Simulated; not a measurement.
Task: Charge is removed step by step from the 6s1/2 level of the curium ion Cm+, starting from [Rn] 5f7 7s2. Calculated with a radial shooting solver on a logarithmic mesh with Libxc functionals: Dirac Kohn-Sham, PBEsol, spin-unpolarised, spherical densities, finite nucleus; open shells fill j = l - 1/2 first; Fermi nuclear charge, rms radius 5.8153 fm. At the starting occupation the eigenvalue is -63.230 eV. Estimate the energy to remove one whole electron from this level, the eigenvalue at the end, and how far E(n) bends from a straight line.

Result: Delta-SCF 69.515 eV; final eigenvalue -75.981 eV; the deviation from the straight line is -1.595 eV at 0.5 electron removed, the largest on the grid computed. Slater's transition state (half an electron removed) gives 69.469 eV. Integrating minus the eigenvalue over the occupation (Janak's theorem) gives 69.515 eV. The mean slope of the eigenvalue, de/dn, is 12.8 eV per electron.

Timing: 9 timed runs behind this needed 0.21 to 0.23 s of wall time each (median 0.23 s), on one thread (processor not recorded).
